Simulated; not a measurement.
C6H9Br3MnN3⁻, relaxed as a sextet with UKS PBE-D4/def2-SVP, starting from the GFN2-xTB geometry. Force threshold 0.03 eV/Å.

In the sextet geometry the species has come apart into loosely held pieces.

Start:

```xyz
22

Mn   -0.5294   -0.2047    0.0455
Br    2.0226   -0.6212   -0.2316
Br   -2.9212    0.3675   -0.2880
Br   -0.3980    0.4552    2.5157
N    -0.5979   -0.9903   -2.2066
C     0.1443   -0.6597   -3.0198
C     1.1501   -0.2099   -3.9395
H     2.0938   -0.1516   -3.3933
H     0.8857    0.7782   -4.3148
H     1.2473   -0.9090   -4.7702
N    -0.8308   -2.3367    0.5988
C    -0.7272   -2.8246    1.6379
C    -0.5746   -3.3112    2.9772
H    -0.4572   -2.4476    3.6373
H     0.3142   -3.9384    3.0397
H    -1.4559   -3.8804    3.2717
N    -0.0225    1.9511   -0.6817
C     0.0629    2.8325    0.0564
C     0.1377    3.8422    1.0692
H     0.1071    3.3436    2.0422
H    -0.7174    4.5114    0.9801
H     1.0667    4.4034    0.9737
```

```
         step   energy (eV)  largest force component (eV/Å)  SCF passes
            1  -252215.7023                           1.915          25
            2  -252215.9252                           0.274          25
            3  -252215.9755                           0.590          24
            4  -252216.0110                           0.783          30
            5  -252216.0478                           0.745          24
            6  -252216.0973                           0.841          24
            7  -252216.1429                           0.865          24
            8  -252216.1903                           0.696          24
            9  -252216.2366                           0.527          23
           10  -252216.2866                           0.345          23
           11  -252216.3432                           0.595          23
           14  -252216.5238                           0.650          23
           17  -252216.6718                           0.899          27
           20  -252216.7601                           0.504          22
           23  -252216.8543                           0.601          24
           26  -252216.9135                           0.663          21
           29  -252216.9345                           0.103          21
           32  -252216.9443                           0.166          22
           35  -252216.9545                           0.185          23
38 (rejected)  -252216.9568                           0.611          22
           41  -252216.9647                           0.104          23
           44  -252216.9742                           0.229          24
           47  -252216.9815                           0.272          23
           50  -252216.9857                           0.020          22
           51  -252216.9858                           0.025          22
```

Force components are those of the run's own axes.

End:

Cartesian coordinates in Å:
```
Mn -1.235 -0.468 0.916
Br 1.017 -1.351 0.273
Br -2.693 0.477 -0.797
Br -1.032 0.714 3.088
N 0.612 -0.582 -5.519
C 0.503 -0.171 -4.426
C 0.370 0.340 -3.071
H 0.849 -0.341 -2.334
H -0.698 0.423 -2.773
H 0.841 1.340 -2.987
N -2.064 -2.476 1.740
C -1.236 -2.721 2.537
C -0.150 -2.883 3.482
H -0.096 -1.939 4.069
H 0.791 -2.982 2.901
H -0.302 -3.757 4.146
N 1.790 3.907 -1.672
C 1.226 3.275 -0.860
C 0.522 2.470 0.125
H 1.024 1.487 0.258
H -0.520 2.269 -0.205
H 0.482 2.970 1.112
```

Bonds lost: Mn1–N5, Mn1–N17 (atoms count from 1). The end holds 3 separate pieces.

The force fell under the threshold at step 49, but the optimiser went on. No frequencies were taken in this run, so the end may be a saddle point.

Hardware: 2 threads of AMD EPYC 7R13 on a shared host and a share (18 GiB) of an NVIDIA H100 80GB HBM3. Wall time 2.7 min, peak host memory 0.99 GiB.
